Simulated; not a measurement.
# Molecular dynamics of LiLu$_{12}$

input.yaml

```yaml
accuracy: low
crystal:
  lattice:
    - [7.02, 0.0, 0.0]
    - [-5.265, 9.119248, 0.0]
    - [0.0, 0.0, 5.56335]
  atoms:
    - { symbol: Lu, position: [-8.464e-05, 0.00474483, 0.01933634] }
    - { symbol: Lu, position: [0.18566014, 0.2271892, 0.48925416] }
    - { symbol: Lu, position: [-0.01964977, 0.31844313, -0.02300298] }
    - { symbol: Lu, position: [0.12392244, 0.50257259, 0.47907611] }
    - { symbol: Lu, position: [-0.00609717, 0.66574282, -0.03425334] }
    - { symbol: Lu, position: [0.15983493, 0.91710544, 0.5154236] }
    - { symbol: Lu, position: [0.4905129, -1.576e-05, -0.00736788] }
    - { symbol: Lu, position: [0.65859144, 0.21186263, 0.47635763] }
    - { symbol: Lu, position: [0.49975545, 0.33496894, -0.02219111] }
    - { symbol: Lu, position: [0.6701539, 0.56413774, 0.46504712] }
    - { symbol: Lu, position: [0.48609379, 0.66297788, -0.03910809] }
    - { symbol: Lu, position: [0.73612118, 0.92498786, 0.53079301] }
    - { symbol: Li, position: [0.34304931, 0.77285599, 0.40453373] }
basis:
  ecutwfc: 420.0
kpoints:
  mp_grid: { grid: [2, 1, 2] }
hamiltonian:
  xc: lda
scf:
  occupations: { method: fermi_dirac, width: 0.15 }
  lower_state_search: "off"
md:
  timestep: 1
  n_steps: 160
  ensemble: nvt_langevin
  temperature: 1500.0
  initial_velocities: maxwell_boltzmann
  seed: 104400
  friction: 0.02
```

Launched with:

```bash
$ dft run input.yaml --threads 2 --pin off --max-ram 5120MiB --backend cpu --events-out ev --progress --plain --runs-dir out
```

It starts from a relaxed structure.

Output, in part (step lines):

```
md step     0: t =     0.00 fs  T =  1384.6 K  F+E_penalty+E_count = -174115.87559747 eV  E_kin = 2.326680 eV  (12 SCF iters)
md step     1: t =     1.00 fs  T =  1339.2 K  F+E_penalty+E_count = -174115.87437820 eV  E_kin = 2.250438 eV  (10 SCF iters)
md step     2: t =     2.00 fs  T =  1333.5 K  F+E_penalty+E_count = -174115.87038626 eV  E_kin = 2.240843 eV  (10 SCF iters)
md step     3: t =     3.00 fs  T =  1406.6 K  F+E_penalty+E_count = -174115.86365103 eV  E_kin = 2.363596 eV  (10 SCF iters)
md step     4: t =     4.00 fs  T =  1369.8 K  F+E_penalty+E_count = -174115.85398312 eV  E_kin = 2.301711 eV  (10 SCF iters)
md step     5: t =     5.00 fs  T =  1326.5 K  F+E_penalty+E_count = -174115.84206972 eV  E_kin = 2.229030 eV  (8 SCF iters)
md step     6: t =     6.00 fs  T =  1266.5 K  F+E_penalty+E_count = -174115.82889718 eV  E_kin = 2.128169 eV  (7 SCF iters)
md step     7: t =     7.00 fs  T =  1451.3 K  F+E_penalty+E_count = -174115.81332205 eV  E_kin = 2.438734 eV  (6 SCF iters)
[... lines left out ...]
md step   159: t =   159.00 fs  T =  1259.6 K  F+E_penalty+E_count = -174114.29326189 eV  E_kin = 2.116631 eV  (7 SCF iters)
md step   160: t =   160.00 fs  T =  1333.4 K  F+E_penalty+E_count = -174114.28078762 eV  E_kin = 2.240546 eV  (9 SCF iters)
```

The steps, from the saved trajectory:

| time (fs) | T (K) | potential energy less start (eV) |
| --- | --- | --- |
| 0 | 1385 | 0.000 |
| 5 | 1327 | 0.034 |
| 10 | 1098 | 0.120 |
| 15 | 1005 | 0.207 |
| 20 | 982 | 0.302 |
| 25 | 981 | 0.350 |
| 30 | 885 | 0.344 |
| 35 | 822 | 0.363 |
| 40 | 1171 | 0.437 |
| 45 | 1152 | 0.542 |
| 50 | 1218 | 0.639 |
| 55 | 1160 | 0.676 |
| 60 | 1272 | 0.707 |
| 65 | 1594 | 0.766 |
| 70 | 1464 | 0.848 |
| 75 | 1695 | 0.943 |
| 80 | 2031 | 1.056 |
| 85 | 2160 | 1.163 |
| 90 | 1665 | 1.271 |
| 95 | 1435 | 1.381 |
| 100 | 1320 | 1.494 |
| 105 | 1094 | 1.600 |
| 110 | 830 | 1.704 |
| 115 | 702 | 1.774 |
| 120 | 695 | 1.817 |
| 125 | 723 | 1.793 |
| 130 | 761 | 1.741 |
| 135 | 881 | 1.653 |
| 140 | 927 | 1.586 |
| 145 | 964 | 1.567 |
| 150 | 1069 | 1.568 |
| 155 | 1184 | 1.564 |
| 160 | 1333 | 1.595 |

The run went to its last step. The mean temperature of the second half is 24 % below the set value. A run of 0.16 ps of so small a system gives no equilibrium averages. Limits of this set-up: coarse k mesh, a small cell, in which the defect meets its images, a typed lattice constant that wasn't relaxed here, low accuracy level.

Mean squared displacements from the first frame to the last, about the centre of mass: Lu 0.10 Å², Li 0.29 Å².

Last frame:

```xyz
13
Lattice="7.0200 0.0000 0.0000 -5.2650 9.1192 0.0000 0.0000 0.0000 5.5633" Properties=species:S:1:pos:R:3
Lu 0.281 -0.257 0.589
Lu 0.044 2.039 2.708
Lu -1.865 2.777 -0.348
Lu -2.043 4.790 2.555
Lu -3.812 5.909 -0.231
Lu -3.725 7.884 2.953
Lu 3.298 -0.147 0.076
Lu 3.321 1.699 2.806
Lu 1.716 3.014 -0.131
Lu 1.507 5.361 2.731
Lu 0.065 5.962 -0.041
Lu 0.229 8.474 3.278
Li -1.343 7.046 1.974
```

Run time: 20 min on 2 threads of Intel(R) Xeon(R) Platinum 8259CL CPU @ 2.50GHz (Skylake/Cascade Lake) (shared host), peak memory 1.2 GiB.
